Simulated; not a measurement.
CH4FOSb (`O[CH](F)[SbH2]`), 8 atoms. The species carries charge 0 and has multiplicity 1. Correlated methods include outer-core shells of Sb, which these sets cover unevenly. Sb takes the def2 core potential. All runs use 4 threads of a server CPU on a shared host. Correlated methods freeze the cores.

Problem. Give the basis size and wall time and peak host memory of each of these runs. RKS PBE0-D4/def2-TZVP frequencies; RHF-CCSD(T)/def2-SVP energy; RKS PBE0-D4/def2-TZVP relaxation (10 steps); direct RPA on PBE orbitals/def2-TZVPP energy; RKS ωB97M-V/def2-SVP energy; RKS LC-ωPBE/def2-TZVPP energy; RKS B97M-V/def2-TZVPP energy; RHF-MP2/def2-QZVPP energy; RKS ωB97M-V/def2-QZVPP energy; RHF-CCSD(T)/def2-TZVPP energy; RKS PBE0-D4/def2-TZVPP energy; RKS r2SCANh-D4/def2-TZVPP energy. (An estimate is asked.)

Solution. The program gave: Other jobs shared the machine, so times are rough.

```tsv
level	job	functions	wall time	peak host memory (GiB)
RKS LC-ωPBE/def2-TZVPP	energy	199	1.8 s	0.3
RKS PBE0-D4/def2-TZVPP	energy	199	1.9 s	0.41
RKS r2SCANh-D4/def2-TZVPP	energy	199	3.4 s	0.42
RKS ωB97M-V/def2-SVP	energy	88	3.7 s	0.26
RHF-CCSD(T)/def2-SVP	energy	88	3.9 s	0.37
direct RPA on PBE orbitals/def2-TZVPP	energy	199	4.1 s	0.45
RKS B97M-V/def2-TZVPP	energy	199	7 s	0.3
RHF-MP2/def2-QZVPP	energy	373	12 s	1.7
RKS ωB97M-V/def2-QZVPP	energy	373	13 s	1.2
RKS PBE0-D4/def2-TZVP	relaxation (10 steps)	167	26 s	0.38
RKS PBE0-D4/def2-TZVP	frequencies	167	80 s	0.37
RHF-CCSD(T)/def2-TZVPP	energy	199	94 s	2.9
```

LC-ωPBE has ω = 0.4 bohr⁻¹.
